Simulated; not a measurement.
Reactions of `F[SiH2]OC[SiH3]`.

Calculated with an electronic-structure code (gas phase, PBE0-D4/def2-TZVP geometries, no zero-point term in ΔE). CBS: MP2 limit from def2 TZ/QZ plus the TZ coupled-cluster correction, frozen cores. This one scheme is used for every species. DFT in def2-TZVPP. def2 core potentials past Kr. For Br, In, Nb, Sb outer-core shells are correlated without core-valence functions, which leaves a few kJ/mol of doubt a bond. Scalar relativity is left out up to krypton. Each species was taken in one conformer, which may not be the lowest.

```json
{"reaction": "`F[SiH2]OC[SiH3]` + `N[SiH2]C[SiH2]Cl` → `F[SiH2]C[SiH2]Cl` + `N[SiH2]OC[SiH3]`", "CCSD(T)/CBS(def2) (kJ/mol)": "2"}
{"reaction": "`F[SiH2]OC[SiH3]` + `[O]=[Nb]([OH])([Cl])[Cl]` → `O[SiH2]OC[SiH3]` + `[O]=[Nb]([F])([Cl])[Cl]`", "CCSD(T)/CBS(def2) (kJ/mol)": "32"}
{"reaction": "`F[SiH2]OC[SiH3]` + `CCBO` → `CCBO[SiH3]` + `CO[SiH2]F`", "CCSD(T)/CBS(def2) (kJ/mol)": "-103"}
{"reaction": "`F[SiH2]OC[SiH3]` + `O[SiH2]S` → `O[SiH2]S[SiH3]` + `CO[SiH2]F`", "CCSD(T)/CBS(def2) (kJ/mol)": "?"}
{"reaction": "`F[SiH2]OC[SiH3]` + `Cl[SiH2][SbH2]` → `F[SiH2][SbH2]` + `[SiH3]CO[SiH2]Cl`", "CCSD(T)/CBS(def2) (kJ/mol)": "14"}
{"reaction": "`F[SiH2]OC[SiH3]` + `[F][In]([F])[Cl]` → `[SiH3]CO[SiH2]Cl` + `[F][In]([F])[F]`", "CCSD(T)/CBS(def2) (kJ/mol)": "110"}
{"reaction": "`F[SiH2]OC[SiH3]` + `[NH2][AlH][Cl]` → `[NH2][Al]([Cl])[CH2][SiH3]` + `O[SiH2]F`", "CCSD(T)/CBS(def2) (kJ/mol)": "-131"}
{"reaction": "`F[SiH2]OC[SiH3]` + `C=C(O)Br` → `C=C([SiH3])Br` + `OCO[SiH2]F`", "CCSD(T)/CBS(def2) (kJ/mol)": "-42"}
{"reaction": "`F[SiH2]OC[SiH3]` + `B[SiH](C)Cl` → `B[SiH2]OC[SiH3]` + `C[SiH](F)Cl`", "CCSD(T)/CBS(def2) (kJ/mol)": "?"}
{"reaction": "`F[SiH2]OC[SiH3]` + `O=CO` → `O[SiH2]F` + `O=COC[SiH3]`", "CCSD(T)/CBS(def2) (kJ/mol)": "?"}
```

Question: Fill in the missing values. (Estimate.)

Answer: Computed: `F[SiH2]OC[SiH3]` + `O[SiH2]S` → `O[SiH2]S[SiH3]` + `CO[SiH2]F`: -80.7 kJ/mol; `F[SiH2]OC[SiH3]` + `B[SiH](C)Cl` → `B[SiH2]OC[SiH3]` + `C[SiH](F)Cl`: +8.7 kJ/mol; `F[SiH2]OC[SiH3]` + `O=CO` → `O[SiH2]F` + `O=COC[SiH3]`: -13.1 kJ/mol.

Largest T1 diagnostic: 0.021, for `[O]=[Nb]([OH])([Cl])[Cl]`.

Wall times of runs on species here (4 to 14 atoms): PBE0-D4/def2-TZVPP single point (28 runs), 1 to 6 s each; PBE0-D4/def2-TZVP relaxation (28 runs), 9 s to 3.7 min each; PBE0-D4/def2-TZVP vibrational analysis (17 runs), 23 s to 4 min each; CCSD(T)/def2-TZVPP single point (28 runs), 6 s to 14 min each. They ran on 2 to 4 threads of various AMD EPYC, Arm Neoverse and Intel Xeon processors (where recorded). Some hosts were shared with other jobs. The program was a development build.
